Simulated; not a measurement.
Species: I2+. Configuration: [Kr] 4d10 5s2 5p3.

Method: non-relativistic Kohn-Sham, exchange-only LDA, spin-polarised, spherical densities, point nucleus; open shells are filled with parallel spins first (spin-orbit coupling, left out, can overturn this in heavy ions); relativity is left out, which matters for an element this heavy; computed with a radial shooting solver on a logarithmic mesh with Libxc functionals.

Energy parts (hartree):
part                    energy
total              -6908.70479
kinetic             6908.70479
electron-nucleus  -16378.53260
Hartree             2726.13064
exchange            -165.00762

Orbitals (lengths in bohr, moments of r in powers of bohr; r(90%) holds 90 % of the orbital's charge):
| orbital | occ. | eigenvalue (hartree) | r(90%) | <r^4> | <r> |
|---|---|---|---|---|---|
| 1s up | 1 | -1162.429 | 0.0510 | 3.068e-06 | 0.02870 |
| 1s down | 1 | -1162.425 | 0.0510 | 3.068e-06 | 0.02870 |
| 2s up | 1 | -175.7317 | 0.190 | 0.0005444 | 0.1236 |
| 2s down | 1 | -175.7294 | 0.190 | 0.0005444 | 0.1236 |
| 2p up | 3 | -165.2611 | 0.170 | 0.0003537 | 0.1052 |
| 2p down | 3 | -165.2576 | 0.170 | 0.0003537 | 0.1052 |
| 3s up | 1 | -35.91208 | 0.481 | 0.02290 | 0.3285 |
| 3s down | 1 | -35.90786 | 0.481 | 0.02290 | 0.3284 |
| 3p up | 3 | -31.49966 | 0.477 | 0.02189 | 0.3187 |
| 3p down | 3 | -31.49510 | 0.477 | 0.02189 | 0.3187 |
| 3d up | 5 | -23.26829 | 0.453 | 0.01774 | 0.2891 |
| 3d down | 5 | -23.26411 | 0.453 | 0.01773 | 0.2891 |
| 4s up | 1 | -6.79269 | 1.11 | 0.6644 | 0.7707 |
| 4s down | 1 | -6.78268 | 1.11 | 0.6602 | 0.7701 |
| 4p up | 3 | -5.25004 | 1.18 | 0.8355 | 0.8057 |
| 4p down | 3 | -5.23859 | 1.18 | 0.8257 | 0.8044 |
| 4d up | 5 | -2.61811 | 1.40 | 1.657 | 0.9170 |
| 4d down | 5 | -2.59938 | 1.38 | 1.585 | 0.9105 |
| 5s up | 1 | -1.26052 | 2.81 | 26.95 | 1.953 |
| 5s down | 1 | -1.15207 | 2.81 | 26.79 | 1.939 |
| 5p up | 3 | -0.89947 | 3.25 | 47.53 | 2.231 |
| 5p down | 0 | -0.78627 | 3.30 | 50.84 | 2.245 |

The highest occupied level is 5p up at -24.476 eV. The electron density at the nucleus is 1.049e+05 e/bohr^3. Virial ratio -V/T = 2.00000. Summed over all electrons, <r^2> = 42.95 bohr^2, which gives a Langevin (diamagnetic) susceptibility term of -34 x 10^-6 cm^3/mol. The density falls to 0.001 e/bohr^3 at r = 3.95 bohr. The spin density at the nucleus is -1.613 e/bohr^3 (1s -0.169, 2s 0.029, 3s -0.017, 4s -0.140, 5s -1.317).

Run time: the calculation behind this took 0.24 s on one thread (processor not recorded).
